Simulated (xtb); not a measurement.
xtb input (GFN2-xTB):

```bash
xtb mol.xyz --gfn 2 --sp --chrg 0 --uhf 1
```
mol.xyz:
```
10

F      1.99408813     0.85124050    -1.16007611
C      1.11058969     0.57522743    -0.20001864
F      1.75114245     0.27635627     0.93809073
C      0.03531028    -0.38333829    -0.58917104
C     -1.07511910    -0.45847321     0.43852553
F     -1.76084594     0.72068161     0.47915778
F     -1.95827112    -1.43237000     0.06593084
H      0.46293218    -1.38704139    -0.71052836
H     -0.39179036    -0.07406391    -1.54299181
H     -0.73084883    -0.68256577     1.44957600
```

End of the output:

```
[...]
         ::                     SUMMARY                     ::
         :::::::::::::::::::::::::::::::::::::::::::::::::::::
         :: total energy             -26.806625964174 Eh    ::
         :: gradient norm              0.021054435931 Eh/a0 ::
         :: HOMO-LUMO gap              9.799417574528 eV    ::
         ::.................................................::
         :: SCC energy               -26.926974220647 Eh    ::
         :: -> isotropic ES            0.044654675109 Eh    ::
         :: -> anisotropic ES          0.001606703092 Eh    ::
         :: -> anisotropic XC         -0.016880155233 Eh    ::
         :: -> dispersion             -0.004602424982 Eh    ::
         :: repulsion energy           0.120348256473 Eh    ::
         :: add. restraining           0.000000000000 Eh    ::
         :: total charge              -0.000000000000 e     ::
         :::::::::::::::::::::::::::::::::::::::::::::::::::::

           -------------------------------------------------
          |                Property Printout                |
           -------------------------------------------------

    * Orbital Energies and Occupations

         #    Occupation            Energy/Eh            Energy/eV
      -------------------------------------------------------------
         1        2.0000           -0.8779379             -23.8899
       ...           ...                  ...                  ...
        10        2.0000           -0.6116114             -16.6428
        11        2.0000           -0.6019877             -16.3809
        12        2.0000           -0.5914376             -16.0938
        13        2.0000           -0.5743731             -15.6295
        14        2.0000           -0.5509892             -14.9932
        15        2.0000           -0.5436232             -14.7927
        16        2.0000           -0.5412126             -14.7271
        17        2.0000           -0.5333435             -14.5130
        18        2.0000           -0.5291386             -14.3986
        19        2.0000           -0.5258215             -14.3083
        20        2.0000           -0.5145726             -14.0022
        21        2.0000           -0.4917693             -13.3817
Note: The following floating-point exceptions are signalling: IEEE_UNDERFLOW_FLAG IEEE_DENORMAL
normal termination of xtb
        22        1.0000           -0.3808349             -10.3630 (HOMO)
        23                         -0.0207130              -0.5636 (LUMO)
        24                          0.0086147               0.2344
        25                          0.0373361               1.0160
        26                          0.0491312               1.3369
        27                          0.0939903               2.5576
        28                          0.1244491               3.3864
        29                          0.1675462               4.5592
        30                          0.1807517               4.9185
        31                          0.2221230               6.0443
      -------------------------------------------------------------
                  HL-Gap            0.3601220 Eh            9.7994 eV
             Fermi-level           -0.3185380 Eh           -8.6679 eV

     #   Z          covCN         q      C6AA      α(0)
     1   9 F        0.786    -0.159    10.826     3.887
     2   6 C        2.549     0.247    22.932     7.827
     3   9 F        0.786    -0.172    10.949     3.909
     4   6 C        3.806    -0.085    22.116     6.695
     5   6 C        3.470     0.302    17.720     6.315
     6   9 F        0.786    -0.216    11.404     3.989
     7   9 F        0.786    -0.219    11.432     3.994
     8   1 H        0.924     0.108     1.712     2.046
     9   1 H        0.925     0.112     1.679     2.027
    10   1 H        0.924     0.082     1.955     2.186

 Mol. C6AA /au·bohr⁶  :        949.799475
 Mol. C8AA /au·bohr⁸  :      20109.463133
 Mol. α(0) /au        :         42.872983

Wiberg/Mayer (AO) data.
largest (>0.10) Wiberg bond orders for each atom

 ---------------------------------------------------------------------------
     #   Z sym  total        # sym  WBO       # sym  WBO       # sym  WBO
 ---------------------------------------------------------------------------
     1   9 F    1.190 --     2 C    1.081
     2   6 C    3.240 --     1 F    1.081     3 F    1.066     4 C    1.033
     3   9 F    1.175 --     2 C    1.066
     4   6 C    3.985 --     2 C    1.033     5 C    0.984     9 H    0.958
                             8 H    0.920
     5   6 C    3.858 --     4 C    0.984     6 F    0.953     7 F    0.950
                            10 H    0.949
     6   9 F    1.048 --     5 C    0.953
     7   9 F    1.043 --     5 C    0.950
     8   1 H    0.986 --     4 C    0.920
     9   1 H    0.987 --     4 C    0.958
    10   1 H    0.993 --     5 C    0.949
 ---------------------------------------------------------------------------

Topologies differ in total number of bonds
Writing topology from bond orders to xtbtopo.mol

molecular dipole:
                 x           y           z       tot (Debye)
 q only:        0.155      -0.386      -0.172
   full:        0.263      -0.509      -0.133       1.496
molecular quadrupole (traceless):
                xx          xy          yy          xz          yz          zz
 q only:       -6.557      -2.202       2.136       0.250      -0.061       4.421
  q+dip:       -7.679      -3.071       2.076       0.485      -0.239       5.603
   full:       -7.577      -3.007       2.302       0.313      -0.121       5.275

           -------------------------------------------------
          | TOTAL ENERGY              -26.806625964174 Eh   |
          | GRADIENT NORM               0.021054435931 Eh/α |
          | HOMO-LUMO GAP               9.799417574528 eV   |
           -------------------------------------------------

------------------------------------------------------------------------
------------------------------------------------------------------------
 total:
 SCF:
```
